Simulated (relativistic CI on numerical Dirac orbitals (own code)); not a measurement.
One change at a time: Es²⁺

Base calculation: Dirac-Coulomb-Breit CI, orbitals from a KLI potential per configuration, QED by a radiative potential, valence Slater integrals scaled by 0.85, P86 correlation energy added to each configuration.

CI space (outside the closed core [Xe] 4f14 5d10 6s2): 5f11 6p6, 5f10 6p6 7s, 5f10 6p6 6d, 5f10 6p6 7p, 5f9 6p6 7s2, 5f10 6p6 8s, 5f10 6p6 8p, 5f13 6p4. Levels of other configurations are missing.

The lowest level and the first level of each name with at least 55 % of one term (blank where a level has no safe partner in the second run):

| Level | Base (cm⁻¹) | Shift (cm⁻¹) |
| --- | --- | --- |
| 5f11 6p6 4I°_15/2 | 0.0 | 0.0 |
| 5f11 6p6 4I°_13/2 | 10732.6 | -0.2 |
| 5f10 6p6 7s 6I_17/2 | 15319.5 | -88.9 |
| 5f10 6p6 7s 4I_15/2 | 17206.1 | -49.1 |
| 5f10 6p6 6d 6I_17/2 | 20660.4 | -95.2 |
| 5f11 6p6 4F°_7/2 | 20677.6 | +236.4 |
| 5f11 6p6 2K°_15/2 | 24140.7 | +93.4 |
| 5f11 6p6 4G°_9/2 | 25097.7 | +280.8 |
| 5f10 6p6 6d 6L_21/2 | 25333.5 | -95.5 |
| 5f10 6p6 7s 6I_15/2 | 26385.9 | -78.8 |
| 5f11 6p6 2P°_1/2 | 29654.2 | +252.2 |
| 5f11 6p6 2K°_13/2 | 30412.8 | +114.7 |
| 5f11 6p6 4D°_7/2 | 33550.7 | +555.4 |
| 5f11 6p6 2I°_11/2 | 33970.7 | +249.2 |

For a near-neutral ion this model can misplace configurations by up to about 10,000 cm⁻¹ (more where the count of f electrons changes) and terms by 10 to 25 % of their spread. Rates follow the energies as ν³ (E1, M1) or ν⁵ (E2), so they and the lifetimes can be off by large factors. The fine structure of a lone outer electron comes out too small, for d and f at times inverted, and misplaced configurations move strength between like terms.

(1) One thing was changed in a second run, which moved the levels as shown. Which?
A. Breit term removed
B. QED terms removed
C. only the first 3 configurations
D. self-excluded LDA correlation estimate
E. no correlation estimate

Results:

(1) C. Only the first 3 configurations. With fewer configurations the levels that remain lose their mixing partners.

LS names give the leading component of a level, which can be under half, so a name can repeat, a term be missing and a line seem to break the LS rules.

Time and hardware: of two timed runs behind this, the shorter took 1.1 s of wall time and the longer 2.5 s, on one thread (processor not recorded).
